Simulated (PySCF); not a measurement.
Al(OH)(OMe)(SiH3) (CH7AlO2Si), SMILES C[O][Al]([OH])[SiH3]. Atoms are numbered in the order given.

```xyz
12

Al     0.2465    -0.1074     0.2024
O      1.5100    -0.7008     1.1812
H      2.0834    -1.4589     1.0415
O     -0.2036    -0.8341    -1.2636
C      0.0927    -1.8891    -2.1252
H      0.3730    -1.5107    -3.1254
H      0.9278    -2.5207    -1.7627
H     -0.7869    -2.5458    -2.2566
Si    -0.9428     1.8660     0.9621
H     -1.5420     1.6450     2.3148
H     -2.0468     2.2386     0.0266
H     -0.0201     3.0384     1.0716
```

The structure is a stationary point at B3LYP-D3(BJ)/def2-SVP. The values are those of a single conformer.

Computed with PBE0/def2-TZVP run with PySCF.

Atomic charges (e):

```json
[
 {"atom": "Al1", "IAO": "1.06", "meta-Löwdin": "0.96"},
 {"atom": "O2", "IAO": "-0.83", "meta-Löwdin": "-0.78"},
 {"atom": "H3", "IAO": "0.36", "meta-Löwdin": "0.35"},
 {"atom": "O4", "IAO": "-0.67", "meta-Löwdin": "-0.63"},
 {"atom": "C5", "IAO": "-0.18", "meta-Löwdin": "-0.10"},
 {"atom": "H6", "IAO": "0.14", "meta-Löwdin": "0.11"},
 {"atom": "H7", "IAO": "0.11", "meta-Löwdin": "0.09"},
 {"atom": "H8", "IAO": "0.14", "meta-Löwdin": "0.11"},
 {"atom": "Si9", "IAO": "0.13", "meta-Löwdin": "0.09"},
 {"atom": "H10", "IAO": "-0.09", "meta-Löwdin": "-0.06"},
 {"atom": "H11", "IAO": "-0.09", "meta-Löwdin": "-0.06"},
 {"atom": "H12", "IAO": "-0.09", "meta-Löwdin": "-0.06"}
]
```
